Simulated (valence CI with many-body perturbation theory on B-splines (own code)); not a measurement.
**Mc83+: fill in the table**

Calculated by valence CI with perturbative core correlation (CI+MBPT): four valence electrons over a frozen Dirac-Fock core [Ar] 3d10, a basis of 11 s, 11 p, 9 d, 7 f, 5 g, 2 h, 1 i functions for each j, with the one-electron correlation potential Σ1 (screened to all orders), the two-electron term Σ2, the three-electron term Σ3, Breit, model QED; selected single and double excitations, second order for the rest (own B-spline code, finite nucleus).

The last digits are not significant, and no measured levels were compared; by estimate large intervals hold to a few tenths of a per cent, small ones and those within an open d or f shell to about a per cent. The start configuration was taken from a lighter ion of the sequence.

```csv
Level,E (× 10³ cm⁻¹)
(4s^2 4p1/2^2) J=0,0.00
(4s^2 4p1/2 4p3/2) J=1,?
(4s^2 4p1/2 4p3/2) J=2,9044.5
(4s 4p1/2^2 4p3/2) J=2,10744
(4s 4p1/2^2 4p3/2) J=1,10945
(4s^2 4p1/2 4d3/2) J=2,?
(4s^2 4p1/2 4d3/2) J=1,11757
(4s^2 4p1/2 4d5/2) J=2,13182
(4s^2 4p1/2 4d5/2) J=3,13204
(4s 4p1/2^2 4d3/2) J=1,?
(4s 4p1/2^2 4d3/2) J=2,13302
(4s 4p1/2^2 4d5/2) J=3,?
(4s 4p1/2^2 4d5/2) J=2,15039
(4s^2 4p1/2 4f5/2) J=3,15758
(4s^2 4p1/2 4f5/2) J=2,?
(4s^2 4p1/2 4f7/2) J=3,16331
(4s^2 4p1/2 4f7/2) J=4,16339
(4s 4p1/2^2 4f5/2) J=2,?
(4s 4p1/2^2 4f5/2) J=3,17567
(4s 4p1/2^2 4f7/2) J=4,18081
```

Levels are named by their leading jj configuration (3d3/2^4 stands for four electrons in 3d with j = 3/2), which in mixed levels can hold well under half, so a name can repeat and another be missing.

(1) The levels stand in rising order. What does the calculation give for the missing energies?

## Answers

(1) (4s^2 4p1/2 4p3/2) J=1 8989.0; (4s^2 4p1/2 4d3/2) J=2 11463; (4s 4p1/2^2 4d3/2) J=1 13237; (4s 4p1/2^2 4d5/2) J=3 14919; (4s^2 4p1/2 4f5/2) J=2 15865; (4s 4p1/2^2 4f5/2) J=2 17538.

The calculation behind this needed 6 min on one thread of Intel Xeon Platinum 8488C (Sapphire Rapids). The host was shared, so the time is rough.
